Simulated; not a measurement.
Cost and result for the atomization energy of C$_{2}$H$_{6}$GeSe, SMILES `[CH3][GeH2][CH]=[Se]` (10 atoms, 9 bonds).

```json
{"atom": "C1", "x (Å)": "0.461", "y (Å)": "0.402", "z (Å)": "-1.363"}
{"atom": "Ge2", "x (Å)": "0.597", "y (Å)": "-0.016", "z (Å)": "0.528"}
{"atom": "C3", "x (Å)": "-1.157", "y (Å)": "-0.502", "z (Å)": "1.250"}
{"atom": "Se4", "x (Å)": "-2.640", "y (Å)": "-0.547", "z (Å)": "0.318"}
{"atom": "H5", "x (Å)": "-0.225", "y (Å)": "1.236", "z (Å)": "-1.512"}
{"atom": "H6", "x (Å)": "1.442", "y (Å)": "0.671", "z (Å)": "-1.757"}
{"atom": "H7", "x (Å)": "0.080", "y (Å)": "-0.460", "z (Å)": "-1.910"}
{"atom": "H8", "x (Å)": "1.113", "y (Å)": "1.184", "z (Å)": "1.349"}
{"atom": "H9", "x (Å)": "1.543", "y (Å)": "-1.207", "z (Å)": "0.788"}
{"atom": "H10", "x (Å)": "-1.215", "y (Å)": "-0.762", "z (Å)": "2.308"}
```

Total charge 0; spin multiplicity 1. Correlated methods include outer-core shells of Ge, Se, which these sets cover unevenly. Scalar relativity is left out up to krypton. Geometry: relaxed with PBE0-D4/def2-TZVP. It is one conformer, not always the lowest. Program: an electronic-structure code. All runs use 4 threads of an Arm Neoverse V1 on a shared host. Times are those of one run each, without the atoms' runs, and a repeat can differ threefold. Electronic energies, without spin–orbit coupling; frozen cores. CCSD(T)/CBS adds CCSD(T) − MP2 in def2-TZVPP to the MP2 limit, and its time is that of the two runs behind it. T1 = 0.013; the RHF reference is unstable towards UHF. With those shells the extrapolation isn't a true limit. B3LYP takes the VWN-RPA correlation (the form of Gaussian; ORCA's B3LYP/G).

CCSD(T)/CBS is a level of theory with its own doubt, some kJ/mol a heavy atom from the limit and from the frozen cores, so smaller differences don't rank the functionals.

```
                             level  functions  wall time
   PBE-D4/def2-TZVPP (with forces)        242      3.4 s
                PBE0-D4/def2-TZVPP        242      4.1 s
r2SCAN-D4/def2-TZVPP (with forces)        242        6 s
 B3LYP-D4/def2-TZVPP (with forces)        242      6.5 s
                 B2PLYP/def2-TZVPP        242        9 s
                ωB97X-V/def2-TZVPP        242       11 s
  ωB97M-V/def2-TZVPP (with forces)        242       15 s
                    MP2/def2-QZVPP        472       41 s
                CCSD(T)/def2-TZVPP        242    4.6 min
                 CCSD(T)/CBS(def2)          –    5.3 min
```

Q: What atomization energy does each give, and how far from CCSD(T)/CBS? (Best estimate.)

A: The calculation gave: 
| level | atomization (kJ/mol) | difference from CCSD(T)/CBS | per bond |
| --- | --- | --- | --- |
| PBE-D4/def2-TZVPP (with forces) | 3349.9 | 28.5 | 3.2 |
| PBE0-D4/def2-TZVPP | 3298.3 | -23.1 | -2.6 |
| r2SCAN-D4/def2-TZVPP (with forces) | 3311.0 | -10.4 | -1.2 |
| B3LYP-D4/def2-TZVPP (with forces) | 3290.7 | -30.7 | -3.4 |
| B2PLYP/def2-TZVPP | 3263.4 | -58.0 | -6.5 |
| ωB97X-V/def2-TZVPP | 3305.6 | -15.8 | -1.8 |
| ωB97M-V/def2-TZVPP (with forces) | 3283.0 | -38.4 | -4.3 |
| MP2/def2-QZVPP | 3310.1 | -11.3 | -1.3 |
| CCSD(T)/def2-TZVPP | 3248.1 | -73.3 | -8.1 |
| CCSD(T)/CBS(def2) | 3321.4 | 0.0 | 0.0 |

The D4 term adds +36.5 kJ/mol with B3LYP and +19.2 kJ/mol with PBE0; it sums over pairs of atoms, weighted by their polarisabilities, and B3LYP, whose exchange is more repulsive, gets the larger term. In def2-TZVPP, CCSD(T) changes the Hartree–Fock value by +885.1 kJ/mol (the triples alone add +58.2 kJ/mol) and MP2 changes it by +905.2 kJ/mol; breaking electron pairs costs correlation energy, which Hartree–Fock lacks. From PBE to PBE0 (25 % exact exchange), in def2-TZVPP and without D4, the atomization energy moves by −48.3 kJ/mol: exact exchange takes away binding that semilocal exchange gives to molecules.

For some Ge, Se and Sn compounds the MP2-based and the directly extrapolated limit differ by 10 to 25 kJ/mol.
